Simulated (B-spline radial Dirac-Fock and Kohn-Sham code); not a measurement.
Form factor and incoherent scattering function of Lu²⁶⁺

System: Lu²⁶⁺, configuration [Kr] 4d9.

Method: configuration-average Dirac-Fock orbitals. Computed with an atomic code on a B-spline grid. f₀ is the Fourier transform of the spherical electron density, S the Waller-Hartree incoherent function, and s = sin θ/λ. The electron scattering factor follows from the Mott-Bethe formula f_e = 0.023934 Å⁻¹·(Z − f₀)/s².

```csv
s (Å⁻¹),f₀,S,f_e (Å)
0,45.000,0.000,–
0.09,44.692,0.255,77.736
0.11,44.541,0.379,52.336
0.14,44.260,0.609,32.652
0.17,43.917,0.889,22.430
0.2,43.512,1.215,16.447
0.25,42.711,1.851,10.833
0.31,41.561,2.744,7.332
0.37,40.234,3.746,5.379
0.46,37.992,5.380,3.734
0.56,35.278,7.272,2.726
0.69,31.659,9.707,1.978
0.84,27.709,12.362,1.468
1.03,23.473,15.452,1.072
1.26,19.700,18.815,0.773
1.54,16.701,22.325,0.548
1.89,14.180,25.771,0.381
2.31,11.638,28.829,0.266
2.83,8.876,31.673,0.186
3.46,6.574,34.299,0.129
4.24,5.144,36.729,0.088
5.19,4.267,38.877,0.059
6.35,3.399,40.674,0.040
```

f₀ starts at the number of electrons, 45, and has fallen to half at s ≈ 1.09 Å⁻¹. The sum of ⟨r²⟩ over the electrons is 5.190 bohr². For an ion f_e diverges as s goes to zero, because of the net charge.
